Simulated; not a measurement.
Final energies of HfCl2(OH) ([OH][Hf]([Cl])[Cl]) in kcal/mol relative to the state "doublet", each level at its own relaxed geometry (unnamed code in def2-TZVP with def2 ECPs; the program runs unrestricted). An optimiser finds the nearest stationary point, so a lower structure may exist.

The multiplicity alone is fixed; the levels may sit in different spatial states of the open shells.

The structure taken as zero, at PBE0/def2-TZVP with def2 ECPs:

```xyz
5

Hf    -0.3703     0.1371    -0.2986
Cl    -2.2418    -1.2660    -0.4855
Cl    -0.1904     2.1620    -1.4709
O      1.0457    -0.3832     0.8400
H      1.7569    -0.6500     1.4149
```
Charge 0, spin multiplicity 2.

```
state                                                                 ends at PBE0 as    PBE  r2SCAN  B3LYP (VWN5)  PBE0
-------  ----------------------------------------------------------------------------  -----  ------  ------------  ----
quartet             centre T-shaped, trans Cl/Cl (bonds: 2 Cl–Hf, 1 Hf–O, 1 H–O) (C1)  109.5   109.8         112.3     …
doublet                  centre trigonal planar (bonds: 2 Cl–Hf, 1 Hf–O, 1 H–O) (C2v)    0.0     0.0           0.0   0.0
```

Estimate the withheld PBE0 energies.


- quartet, PBE0: 112.5

Spin–orbit coupling is left out, which matters for heavy atoms.
